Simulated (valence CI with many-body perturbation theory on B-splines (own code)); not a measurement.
# Which ion has this spectrum?

A relativistic CI+MBPT calculation for an atom or ion with 15 electrons gives these levels (eV):

| J | Parity | E | g |
| --- | --- | --- | --- |
| 3/2 | odd | 0.0 | 1.30 |
| 3/2 | even | 386.6 | 0.76 |
| 5/2 | even | 911.3 | 1.17 |
| 3/2 | odd | 2667.0 | 1.44 |
| 5/2 | odd | 2682.9 | 1.16 |
| 1/2 | odd | 2710.2 | 0.62 |
| 5/2 | even | 3001.0 | 1.41 |
| 3/2 | even | 3032.8 | 1.07 |
| 5/2 | even | 3044.2 | 0.95 |
| 1/2 | even | 3046.3 | 1.05 |
| 1/2 | even | 3055.1 | 1.06 |
| 3/2 | even | 3056.9 | 0.94 |
| 7/2 | even | 3061.7 | 0.98 |
| 5/2 | even | 3121.1 | 1.12 |

The energies are calculated, and their last digits are not significant.

(1) Which is it?
A. Cn97+
B. Bh92+
C. Ds95+
D. Nh98+

## Answers

(1) C. Ds95+, ground level (3s^2 3p1/2^2 3p3/2) J=3/2.

Cost: the run behind this took 2.8 min of wall time on one thread of Arm Neoverse V1. The host was shared with other jobs.
